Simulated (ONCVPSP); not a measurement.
## PBEsol ONCV dataset for iodine (I), fully relativistic all-electron reference.

ONCVPSP 4.0.1 input, shortened (lines: element, Z, core and valence counts, functional; n l f; lmax; l rc ep ncon nbas qcut; lloc lpopt rc5 dvloc0; l nproj debl; icmod fcfact rcfact), PBEsol, fully relativistic:

```
  I 53.00    9    2  -116133      upf
    1    0    2.00
    2    0    2.00
    2    1    6.00
    3    0    2.00
    3    1    6.00
    3    2   10.00
    4    0    2.00
    4    1    6.00
    4    2   10.00
    5    0    2.00
    5    1    2.00
    1
    0    1.40    0.00    5    9    4.00
    1    1.40    0.00    4    8    5.70
    0    5    1.40    0.00
    0    0    1.30
    1    3    3.80
    0    0.00    0.00
```

Open shells are filled in proportion to 2j + 1.

Q: Does this generation succeed?

A: No. ONCVPSP 4.0.1 stopped with "optimize: ERROR ps0norm > uunorm, code will stop": the continuity conditions at rc already need more norm inside rc than the all-electron wave has, so norm conservation cannot be met. It happened in the s channel.

The ONCVPSP run behind this lasted 0.25 s of wall time on one thread (processor not recorded). Launch command: `oncvpspr.x < I.dat > I.out`.
